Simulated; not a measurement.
Consider the ligand exchange at a Ta–F bond: `[CH3][Ta](=[O])([F])[F]` + NH₃ → `[CH3][Ta]([NH2])(=[O])[F]` + H–F.

Isolated molecules relaxed with PBE0-D4/def2-TZVP; ΔE leaves out vibrations. CBS: MP2 limit from def2 TZ/QZ plus the TZ coupled-cluster correction, frozen cores. This one scheme is used for every species. DFT in def2-TZVPP. def2 core potentials past Kr. For Ta outer-core shells are correlated without core-valence functions, which leaves a few kJ/mol of doubt a bond. Each species was taken in one conformer, which may not be the lowest.

`[CH3][Ta](=[O])([F])[F]`:

```xyz
8

C     0.550    0.971    0.103
Ta   -0.479   -0.896   -0.105
O    -2.037   -0.560    0.514
F    -0.592   -1.292   -1.933
F     0.381   -2.154    0.987
H     1.579    0.899   -0.264
H     0.030    1.754   -0.457
H     0.570    1.277    1.154
```

NH₃:

Z-matrix (Å, degrees):
```
N
H 1 1.013
H 1 1.013 2 107.1
H 1 1.013 2 107.1 3 -114.5
```

`[CH3][Ta]([NH2])(=[O])[F]`:

Cartesian coordinates in Å:
```
C 1.225 0.651 0.746
Ta -0.378 -0.705 0.237
N -1.226 0.006 -1.390
O -1.525 -0.526 1.499
F 0.340 -2.449 0.106
H 1.711 0.308 1.667
H 0.851 1.661 0.928
H 1.983 0.699 -0.043
H -2.147 0.416 -1.430
H -0.833 -0.060 -2.319
```

H–F:

Z-matrix (Å, degrees):
```
F
H 1 0.920
```

```
             level  ΔE (kJ/mol)  difference from CCSD(T)/CBS
           PBE0-D4         75.3                          6.6
          BHLYP-D4         78.7                         10.0
           ωB97X-V         83.3                         14.6
            revPBE         85.7                         17.0
            r2SCAN         85.8                         17.1
         CAM-B3LYP         85.9                         17.2
     HF/def2-TZVPP         87.4                         18.7
SCS-MP2/def2-TZVPP         72.6                          3.9
     HF/def2-QZVPP         88.5                         19.8
     MP2/CBS(def2)         65.3                         -3.4
       CCSD(T)/CBS         68.7                            0
```

Largest T1 diagnostic among the species: 0.020.

From r2SCAN to r2SCAN0 (25 % exact exchange), in def2-TZVPP and without D4, ΔE moves by −5.3 kJ/mol. Leaving LDA and LC-ωPBE aside and taking each functional with its dispersion term where it has one, the values, not all of them listed here, spread over 17.5 kJ/mol, from PBE-QIDH to B97M-V. LDA lies −10.2 kJ/mol from PBE without D4. In def2-TZVPP, CCSD(T) changes the Hartree–Fock value by −16.8 kJ/mol (the triples alone add −1.7 kJ/mol) and MP2 changes it by −20.3 kJ/mol.

CCSD(T)/CBS has its own doubt, a few kJ/mol and more with outer-core shells, so smaller differences from it don't rank the levels.

Wall times of runs on species here (2 to 10 atoms): PBE0-D4/def2-TZVPP single point (4 runs), 0.15 to 3.3 s each on 2 to 4 threads; BHLYP-D4/def2-TZVPP single point (4 runs), 0.2 to 3.5 s each on 2 to 4 threads; B97M-V/def2-TZVPP single point (4 runs), 0.45 to 9.5 s each on 2 to 4 threads; wB97X-V/def2-TZVPP single point (4 runs), 0.4 to 9.5 s each on 2 to 4 threads; PBE0-D4/def2-TZVP relaxation (4 runs), 0.76 to 23 s each on 2 to 4 threads, plus one NVIDIA H100 GPU for one of the runs; PBE0-D4/def2-TZVP vibrational analysis (4 runs), 1.2 s to 2 min each on 2 to 4 threads, plus one NVIDIA H100 GPU for one of the runs. The processor was AMD EPYC 7R13 (where recorded). Some hosts and some GPUs were shared with other jobs. The program was a development build.
